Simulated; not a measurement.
Results of a calculation; reference values are marked as such.
Fm3+, 97 electrons, occupied as [Rn] 5f10 6d1 (not the ground configuration).

Level of theory: Dirac Kohn-Sham, PBEsol, spin-unpolarised, spherical densities, finite nucleus; open shells fill j = l - 1/2 first; Fermi nuclear charge, rms radius 5.89 fm (estimated from 0.836 A^(1/3) + 0.57 fm) (a radial shooting solver on a logarithmic mesh with Libxc functionals).

Energy parts (eV):
| part | energy |
|---|---|
| total | -948888.82 |
| kinetic | 1221061.01 |
| electron-nucleus | -2501355.08 |
| Hartree | 346408.71 |
| exchange-correlation | -15003.46 |

Orbitals (lengths in bohr, moments of r in powers of bohr):
| orbital | occ. | eigenvalue (eV) | <r^2> | <r^4> |
|---|---|---|---|---|
| 1s1/2 | 2 | -142128.8 | 0.0002053 | 1.243e-07 |
| 2s1/2 | 2 | -27453.91 | 0.002979 | 0.00001610 |
| 2p1/2 | 2 | -26596.41 | 0.002005 | 8.910e-06 |
| 2p3/2 | 4 | -20753.38 | 0.003160 | 0.00001969 |
| 3s1/2 | 2 | -7135.364 | 0.01935 | 0.0005717 |
| 3p1/2 | 2 | -6733.125 | 0.01719 | 0.0004752 |
| 3p3/2 | 4 | -5357.801 | 0.02321 | 0.0008441 |
| 3d3/2 | 4 | -4722.584 | 0.01723 | 0.0005222 |
| 3d5/2 | 6 | -4458.225 | 0.01880 | 0.0006116 |
| 4s1/2 | 2 | -1927.757 | 0.08823 | 0.01114 |
| 4p1/2 | 2 | -1739.807 | 0.08692 | 0.01106 |
| 4p3/2 | 4 | -1366.331 | 0.1126 | 0.01840 |
| 4d3/2 | 4 | -1068.917 | 0.1096 | 0.01838 |
| 4d5/2 | 6 | -1002.595 | 0.1174 | 0.02100 |
| 4f5/2 | 6 | -610.5892 | 0.1062 | 0.01953 |
| 4f7/2 | 8 | -592.1640 | 0.1098 | 0.02081 |
| 5s1/2 | 2 | -470.0364 | 0.3599 | 0.1808 |
| 5p1/2 | 2 | -392.0952 | 0.3828 | 0.2080 |
| 5p3/2 | 4 | -294.9573 | 0.4961 | 0.3499 |
| 5d3/2 | 4 | -180.5243 | 0.5972 | 0.5332 |
| 5d5/2 | 6 | -166.0762 | 0.6431 | 0.6197 |
| 6s1/2 | 2 | -92.5293 | 1.691 | 4.079 |
| 6p1/2 | 2 | -68.5247 | 2.057 | 6.202 |
| 6p3/2 | 4 | -52.1322 | 2.842 | 11.88 |
| 5f5/2 | 6 | -40.2056 | 1.253 | 3.035 |
| 5f7/2 | 4 | -38.0270 | 1.326 | 3.433 |
| 6d3/2 | 1 | -25.7839 | 5.377 | 45.74 |
| 6d5/2 | 0 | -24.5054 | 5.869 | 54.28 |

The highest occupied level is 6d3/2 at -25.784 eV. The electron density at the nucleus is 1.216e+07 e/bohr^3. Summed over all electrons, <r^2> = 50.60 bohr^2, which gives a Langevin (diamagnetic) susceptibility term of -40.1 x 10^-6 cm^3/mol. The density falls to 0.001 e/bohr^3 at r = 3.53 bohr.

The run behind this needed 0.28 s (wall time) on one thread (processor not recorded).
